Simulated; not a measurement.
Trend from Be to Ra: ionisation energy by Delta-SCF between NIST ground configurations, and size. All-electron calculation, Dirac Kohn-Sham, PBE, spin-unpolarised, spherical densities, point nucleus. Program: a radial shooting solver on a logarithmic mesh with Libxc functionals.

species  configuration  IE (eV)  NIST (eV)  kind  -e(HOMO) (eV)  outermost  <r> outermost (bohr)
Be            [He] 2s2    9.551      9.323  exp.  5.610 (2s1/2)      2s1/2                  2.60
Mg            [Ne] 3s2    7.960      7.646  exp.  4.705 (3s1/2)      3s1/2                  3.15
Ca            [Ar] 4s2    6.309      6.113  exp.  3.766 (4s1/2)      4s1/2                  4.02
Sr            [Kr] 5s2    5.885      5.695  exp.  3.526 (5s1/2)      5s1/2                  4.33
Ba            [Xe] 6s2    5.361      5.212  exp.  3.229 (6s1/2)      6s1/2                  4.79
Ra            [Rn] 7s2    5.442      5.278  exp.  3.281 (7s1/2)      7s1/2                  4.74

Reference values: NIST Atomic Spectra Database (measured). Spin polarisation and multiplet splitting are left out, so open shells lie too high by an amount that depends on their filling. Nuclear size, the Breit interaction and QED, all absent here, shift the 1s and 2s values of heavy ions.

Beside tabulated values, note that spin-unpolarised runs miss the spin-polarisation part of the exchange energy of open shells.

Timing: 12 timed runs behind this needed 0.02 to 0.17 s of wall time each (median 0.08 s), on one thread (processor not recorded).
